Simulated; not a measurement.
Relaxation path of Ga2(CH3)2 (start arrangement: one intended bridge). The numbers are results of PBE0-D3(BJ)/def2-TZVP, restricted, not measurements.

```xyz
10

Ga    -0.3611     0.0000    -2.4920
Ga    -0.3611     0.0000    -0.0520
C     -1.3511     0.0000     1.6706
H     -2.4238     0.0000     1.4752
H     -1.0876    -0.8929     2.2431
H     -1.0876     0.8929     2.2431
C      1.3952     0.0000    -1.2720
H      1.7590     0.0000    -0.2445
H      1.7590    -0.8898    -1.7857
H      1.7590     0.8898    -1.7857
```
Charge 0, spin multiplicity 1.

Energy above the end point at the optimiser's evaluations (trial steps that it rejected included):

```
evaluation | kcal/mol
        1 | ############################## 42.03
        3 | ########### 15.90
        4 | ######## 11.33
        6 | ##### 6.59
        8 | #### 5.55
       10 | ### 4.34
       11 | ## 3.31
       13 | # 1.44
       15 |  0.29
       17 |  0.14
       18 |  0.01
       20 |  0.00
```

Distances along the way (Å):

| evaluation | Ga1–C7 |
|---|---|
| 1 | 2.14 |
| 4 | 2.47 |
| 8 | 2.71 |
| 12 | 3.44 |
| 16 | 4.08 |
| 20 | 4.16 |

Outcome: the atoms rearrange to a network that is three-dimensional, 9 bonds (2 C with 4 neighbours, 1 Ga with 1 neighbour, 1 Ga with 3 neighbours); probably a shallow saddle point (47i cm⁻¹; another run reaches a lower structure with the same bonds) (Cs). The symmetry of the start probably held the run here. Following the imaginary mode down leads 0.09 kcal/mol lower, to a minimum (three-dimensional, 9 bonds (2 C with 4 neighbours, 1 Ga with 1 neighbour, 1 Ga with 3 neighbours) [CH3][Ga]([CH3])[Ga]; C2).
